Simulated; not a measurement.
The numbers below are computed, except where a source is named.
Question: The mean radii <r> (bohr) of the occupied orbitals of an atom or ion are listed with their occupations. Level of theory: scalar-relativistic Kohn-Sham, PBE, spin-unpolarised, spherical densities, point nucleus (a radial shooting solver on a logarithmic mesh with Libxc functionals).

orbital  occ.      <r>
1s          2  0.01236
2s          2  0.05189
2p          6  0.04936
3s          2   0.1341
3p          6   0.1401
3d         10   0.1278
4s          2   0.2886
4p          6   0.3140
4d         10   0.3246
4f         14   0.3155
5s          2   0.5876
5p          6   0.6641
5d         10   0.7637
6s          2    1.244
6p          6    1.508
5f          6    1.030
6d          2    2.081
7p          1    3.469

Name the element and its charge.

Answer: Z = 98, californium, charge +3: Cf3+ in [Rn] 5f6 6d2 7p1. The 1s radius gives Z: for a bare nucleus <r> = (2 gamma + 1)/(2Z) with gamma = sqrt(1 - (Z/c)^2), 0.01223 bohr for Z = 98, and screening makes it slightly larger (0.01236 here). The occupations add up to 95, and the charge is Z minus that.

Run time: the run behind this took 0.22 s (wall time) on one thread (processor not recorded).
